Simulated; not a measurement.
Reactions of BrCl2FSn (`[F][Sn]([Cl])([Cl])[Br]`).

Calculated with an electronic-structure code (gas phase, PBE0-D4/def2-TZVP geometries, no zero-point term in ΔE). CCSD(T)/CBS adds triple-zeta CCSD(T) − MP2 to the extrapolated MP2 energy (def2 sets, frozen cores). This one scheme is used for every species. def2 core potentials past Kr. For Br, Ge, Sn outer-core shells are correlated without core-valence functions, which leaves a few kJ/mol of doubt a bond. Scalar relativity is left out up to krypton. One conformer a species, not always the lowest.

| reaction | CCSD/CBS(def2) (eV) |
| --- | --- |
| `[F][Sn]([Cl])([Cl])[Br]` + `C[S][SnH3]` → `[F][SnH]([Cl])[Br]` + `C[S][SnH2][Cl]` | -0.27 |
| `[F][Sn]([Cl])([Cl])[Br]` + `N#C[Si](F)(F)Cl` → `N#[C][Sn]([F])([Cl])[Cl]` + `F[Si](F)(Cl)Br` | 0.35 |
| `[F][Sn]([Cl])([Cl])[Br]` + `[CH3][Ge][F]` → `[F][Sn]([F])([Cl])[Cl]` + `[CH3][Ge][Br]` | 0.31 |
| `[F][Sn]([Cl])([Cl])[Br]` + `[CH3][AlH][Cl]` → `[F][Sn]([Cl])([Cl])[Cl]` + `[CH3][AlH][Br]` | 0.17 |
| `[F][Sn]([Cl])([Cl])[Br]` + `O[SiH](O)S` → `[OH][Sn]([F])([Cl])[Br]` + `O[SiH](S)Cl` | 0.66 |
| `[F][Sn]([Cl])([Cl])[Br]` + `C[Si](O)(O)F` → `[OH][Sn]([Cl])([Cl])[Br]` + `C[Si](O)(F)F` | -0.23 |
| `[F][Sn]([Cl])([Cl])[Br]` + `FC1C=C1[SiH3]` → `[F][Sn]([SiH3])([Cl])[Cl]` + `FC1C=C1Br` | 1.33 |
| `[F][Sn]([Cl])([Cl])[Br]` + `CC(F)[SiH3]` → `[F][SnH]([Cl])[Cl]` + `FC([SiH3])CBr` | 1.56 |
| `[F][Sn]([Cl])([Cl])[Br]` + `CB(N)Cl` → `[NH2][Sn]([F])([Cl])[Cl]` + `CB(Cl)Br` | 1.44 |

(1) Give the CCSD(T)/CBS values in the same order. (Estimate.)

Largest T1 diagnostic: 0.013, for `N#[C][Sn]([F])([Cl])[Cl]`.

Results:

(1) The program gave: -0.25, 0.34, 0.30, 0.17, 0.63, -0.23, 1.30, 1.55, 1.40 eV.

Wall times of runs on species here (5 to 11 atoms): PBE0-D4/def2-TZVP relaxation (28 runs), 8 s to 3.7 min each on 2 to 4 threads, plus one NVIDIA H100 GPU for 2 of the runs; PBE0-D4/def2-TZVP vibrational analysis (25 runs), 30 s to 5.9 min each on 2 to 4 threads, plus one NVIDIA H100 GPU for one of the runs. They ran on various AMD EPYC, Arm Neoverse and Intel Xeon processors (where recorded). Some hosts and some GPUs were shared with other jobs. The program was a development build.
